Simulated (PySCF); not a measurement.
Computed vibrations of [Pm(NCS)2]+

[Pm(NCS)2]+ (singlet in the valence; each metal's 4f electrons, 4 of them, lie in its core potential, out of spins and levels). PySCF 2.14.0, RKS PBE0, Pm lcecp-1-SVP with ECP50, N def2-SVP, C def2-SVP, S def2-SVP; non-relativistic Hamiltonian with scalar-relativistic core potentials where named; density fitting; no spin-orbit coupling. Central differences of gradients.

```xyz
7

Pm    0.0000    0.0000   -1.0797
N     1.7367    0.0000    0.1612
C     2.6434    0.0000    0.9782
S     3.8081    0.0000    2.0090
N    -1.7367    0.0000    0.1612
C    -2.6434    0.0000    0.9782
S    -3.8081    0.0000    2.0090
```

Run from Python with OMP_NUM_THREADS=2. Where DIIS fails, smearing, a level shift and second-order steps follow.
It took 110 s on 2 threads of Arm Neoverse V1, with other jobs on the host.

Problem. What are the harmonic wavenumbers and infrared intensities?

Solution. Modes are labelled in C2v; negative numbers are unstable modes, those under 60 cm⁻¹ near the noise; a finer grid moves soft modes by up to 10 cm⁻¹.
| cm⁻¹ | km/mol | symmetry |
| --- | --- | --- |
| 25 | 0.2 | a1 |
| 96 | 6.0 | b2 |
| 100 | 0.0 | a2 |
| 116 | 37.8 | b1 |
| 162 | 16.2 | a1 |
| 318 | 31.2 | a1 |
| 320 | 208.6 | b2 |
| 523 | 17.2 | b2 |
| 528 | 14.6 | a1 |
| 530 | 0.0 | a2 |
| 534 | 26.4 | b1 |
| 1037 | 130.4 | b2 |
| 1043 | 14.7 | a1 |
| 2002 | 3406.1 | b2 |
| 2052 | 1013.5 | a1 |

Problem. Is this a minimum?

Solution. Yes, within the noise of the softest modes. Ideal gas at 298.15 K and 1 bar: S = 420.3 J/(mol K), Cp = 110.3 J/(mol K), H − H(0 K) = 24.0 kJ/mol (rigid rotor, harmonic modes, spin degeneracy alone, that of the 4f electrons in the core included; the modes under 60 cm⁻¹ make these uncertain).

An lcecp potential fixes the number of 4f electrons, so in runs with it no electron can move into or out of that shell.
